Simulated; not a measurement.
Excited configurations of Lr3+: one electron is placed in a higher orbital outside [Rn] 5f13. The ground configuration is [Rn] 5f14. All-electron calculation, scalar-relativistic Kohn-Sham, SCAN, spin-unpolarised, spherical densities, finite nucleus; meta-GGA in the generalised Kohn-Sham scheme; Fermi nuclear charge, rms radius 5.95 fm (estimated from 0.836 A^(1/3) + 0.57 fm). Program: a radial shooting solver on a logarithmic mesh with Libxc functionals. Excitation = E - E(ground); binding = E(ion) - E, where the ion is the core of charge +4; n* = 4/sqrt(2 binding) in atomic units, and the quantum defect is n - n*.

outer orbital  excitation (eV)  binding (eV)     n*  quantum defect  eigenvalue (eV)  <r> (bohr)
6d                      15.845        30.648  2.665           3.335          -25.570       2.135
6f                      32.992        13.501  4.015           1.985          -11.379       4.441
7p                      23.970        22.523  3.109           3.891          -19.886       3.512
7d                      31.479        15.014  3.808           3.192          -13.104       4.849
7f                      37.682         8.812  4.970           2.030           -7.643       7.760

The Delta-SCF ionisation energy is 46.493 eV (NIST Atomic Spectra Database: 43.6 eV, semi-empirical). Self-interaction in the functional shifts the binding energies and quantum defects, so they are the method's values and not measured ones. Spin polarisation and multiplet splitting are left out, so open shells lie too high by an amount that depends on their filling. Spin-orbit splitting is averaged out at the scalar-relativistic level.

Beside tabulated values, note that spin-unpolarised runs miss the spin-polarisation part of the exchange energy of open shells, and scalar-relativistic runs lack spin-orbit coupling.

Cost: 7 timed runs behind this took 0.24 to 0.46 s of wall time each (median 0.36 s), on one thread (processor not recorded).
